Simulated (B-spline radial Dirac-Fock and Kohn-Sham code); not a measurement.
# Magnetic form factor of the 4d shell of U⁵²⁺

System: the U⁵²⁺ ion, configuration [Kr] 4d4.

Model: configuration-average Dirac-Fock orbitals. Program: a radial finite-basis atomic code. ⟨j_K⟩ is the integral of the 4d radial density with the spherical Bessel function j_K(4πsr), s = sin θ/λ.

```tsv
s (Å⁻¹)	⟨j0⟩	⟨j2⟩	⟨j4⟩
0	1.0000	0.0000	0.0000
0.05	0.9980	0.0008	0.0000
0.1	0.9920	0.0032	0.0000
0.15	0.9821	0.0071	0.0000
0.2	0.9684	0.0126	0.0001
0.25	0.9510	0.0194	0.0001
0.3	0.9301	0.0276	0.0003
0.35	0.9060	0.0369	0.0005
0.4	0.8788	0.0473	0.0009
0.45	0.8488	0.0586	0.0013
0.5	0.8164	0.0707	0.0020
0.6	0.7453	0.0964	0.0040
0.7	0.6682	0.1229	0.0070
0.8	0.5878	0.1490	0.0112
0.9	0.5066	0.1732	0.0168
1	0.4271	0.1945	0.0237
1.1	0.3515	0.2120	0.0318
1.2	0.2814	0.2250	0.0411
1.4	0.1628	0.2362	0.0621
1.6	0.0771	0.2282	0.0839
```

Radial moments of the shell: ⟨r²⟩ = 0.1087, ⟨r⁴⟩ = 0.01721, ⟨r⁶⟩ = 0.003561 in powers of bohr.

Values without a named source are computed, but for edge energies of neutral atoms, which are taken from tables.
